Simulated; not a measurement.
The numbers below are computed, except where a source is named.
Neutral oganesson, configuration [Rn] 5f14 6d10 7s2 7p6 (a chosen configuration; the ground configuration is not known). Level of theory: Dirac Kohn-Sham, revPBE, spin-unpolarised, spherical densities, finite nucleus; Fermi nuclear charge, rms radius 6.14 fm (estimated from 0.836 A^(1/3) + 0.57 fm) (a radial shooting solver on a logarithmic mesh with Libxc functionals).

Unscreened Slater integrals over Kohn-Sham orbitals (eV). Large and small components are both included.

integral           value
F0(7p3/2,7p3/2)   8.2826
F2(7p3/2,7p3/2)   4.4526
F0(7p3/2,7p1/2)   9.4889
G2(7p3/2,7p1/2)   3.8995
F0(7p3/2,7s1/2)   9.8342
G1(7p3/2,7s1/2)   3.8122
F0(7p3/2,6d5/2)   10.278
F2(7p3/2,6d5/2)   3.2829
G1(7p3/2,6d5/2)   1.1390
G3(7p3/2,6d5/2)  0.98195
F0(7p1/2,7p1/2)   11.743
F0(7p1/2,7s1/2)   12.531
G1(7p1/2,7s1/2)   8.4992
F0(7p1/2,6d5/2)   13.685
G3(7p1/2,6d5/2)   3.1975
F0(7s1/2,7s1/2)   13.545
F0(7s1/2,6d5/2)   15.166
G2(7s1/2,6d5/2)   5.2743
F0(6d5/2,6d5/2)   18.243
F2(6d5/2,6d5/2)   9.8435
F4(6d5/2,6d5/2)   6.6987

Timing: the calculation behind this took 0.27 s (wall time) on one thread (processor not recorded).
